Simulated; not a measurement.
Species: Md28+. Configuration: [Xe] 4f14 5d5.

Calculated with a radial shooting solver on a logarithmic mesh with Libxc functionals: Dirac Kohn-Sham, LB94 model potential, spin-unpolarised, spherical densities, finite nucleus; open shells fill j = l - 1/2 first; Fermi nuclear charge, rms radius 5.89 fm (estimated from 0.836 A^(1/3) + 0.57 fm).

Energy parts (eV):
| part | energy |
|---|---|
| kinetic | 1257867.01 |
| electron-nucleus | -2505399.14 |
| Hartree | 296328.09 |
(The LB94 potential has no energy functional, so no total or exchange-correlation energy is given.)

Orbitals (lengths in bohr, moments of r in powers of bohr; <r^-3> diverges for s and p1/2):
orbital,occ.,eigenvalue (eV),<r^4>,<r>,<r^-3>,small-component weight
1s1/2,2,-146991.1,1.167e-07,0.01180,-,1.59e-01
2s1/2,2,-29143.38,0.00001500,0.04857,-,3.83e-02
2p1/2,2,-28288.98,8.243e-06,0.03867,-,3.87e-02
2p3/2,4,-22086.63,0.00001867,0.05022,50150,3.12e-02
3s1/2,2,-8156.926,0.0005312,0.1271,-,1.33e-02
3p1/2,2,-7750.922,0.0004397,0.1185,-,1.33e-02
3p3/2,4,-6286.235,0.0007924,0.1390,12990,1.12e-02
3d3/2,4,-5640.595,0.0004886,0.1192,2337,1.11e-02
3d5/2,6,-5361.070,0.0005740,0.1251,1691,1.06e-02
4s1/2,2,-2743.085,0.01021,0.2735,-,5.04e-03
4p1/2,2,-2552.259,0.01006,0.2698,-,4.96e-03
4p3/2,4,-2150.322,0.01677,0.3082,3629,4.11e-03
4d3/2,4,-1846.411,0.01644,0.3009,630.6,3.91e-03
4d5/2,6,-1774.838,0.01875,0.3116,442.3,3.72e-03
4f5/2,6,-1376.638,0.01640,0.2917,117.1,3.41e-03
4f7/2,8,-1356.214,0.01741,0.2967,108.2,3.33e-03
5s1/2,2,-1183.423,0.1391,0.5344,-,1.95e-03
5p1/2,2,-1100.778,0.1522,0.5442,-,1.87e-03
5p3/2,4,-979.5912,0.2343,0.6085,1116,1.58e-03
5d3/2,4,-852.3827,0.2856,0.6343,183.6,1.43e-03
5d5/2,1,-831.7093,0.3160,0.6514,129.2,1.38e-03
6s1/2,0,-664.0325,1.163,0.9190,-,9.39e-04
6p1/2,0,-625.6972,1.308,0.9441,-,9.05e-04
6p3/2,0,-575.1284,1.814,1.025,483.4,8.16e-04

The highest occupied level is 5d5/2 at -831.71 eV. For comparison, the ionisation energy in NIST's Atomic Spectra Database is 828 eV (theoretical). In exact Kohn-Sham theory the highest level is minus the ionisation energy, but local and semilocal functionals leave it too shallow, through self-interaction and a potential that decays too fast; potentials with the right tail come closer. Summed over all electrons, <r^2> = 8.858 bohr^2, which gives a Langevin (diamagnetic) susceptibility term of -7.02 x 10^-6 cm^3/mol.

Beside tabulated values, note that spin-unpolarised runs miss the spin-polarisation part of the exchange energy of open shells.

The run behind this took 0.18 s of wall time on one thread (processor not recorded).
